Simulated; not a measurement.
An input meant for CoO₃F₃H₆²⁻ (charge -2, singlet).

```yaml
crystal:
  periodic: [false, false, false]
  atoms:
    - {symbol: Co, position_ang: [0.284305, 0.736768, 0.016094]}
    - {symbol: F, position_ang: [-0.865467, -0.571766, 0.860541]}
    - {symbol: F, position_ang: [2.102293, 0.341891, 0.500417]}
    - {symbol: F, position_ang: [-0.454423, 2.447470, -0.177922]}
    - {symbol: O, position_ang: [0.637718, -0.375318, -1.844685]}
    - {symbol: O, position_ang: [-2.769204, 1.527687, 1.152007]}
    - {symbol: O, position_ang: [1.130986, -2.178768, 0.102488]}
    - {symbol: H, position_ang: [0.800025, -1.220471, -1.342967]}
    - {symbol: H, position_ang: [1.523983, -0.077448, -2.088110]}
    - {symbol: H, position_ang: [-2.105698, 2.074817, 0.690863]}
    - {symbol: H, position_ang: [-2.322072, 0.663886, 1.194574]}
    - {symbol: H, position_ang: [0.288350, -1.885352, 0.519969]}
    - {symbol: H, position_ang: [1.749215, -1.483396, 0.416720]}
basis:
  gaussian: {orbitals: cc-pVTZ-PP}
total_charge: -2
hamiltonian: {xc: {name: PBE0}}
scf: {lower_state_search: full}
```

```sh
$ dft run in.yaml --threads 4 --pin off --events-out ev --progress --plain --max-ram 8704MiB
```

Shortened log:

```
Functional definition: PBE0
Error: [file] the basis set cc-pVTZ-PP has no functions for Co
```

In this input the basis set is misnamed or doesn't suit the job. The program refused the input.

Timing: the run behind this (13 atoms in its input) lasted 0.05 s of wall time on 4 threads of Intel Xeon 6975P-C. The host was shared, and the program was a development build.
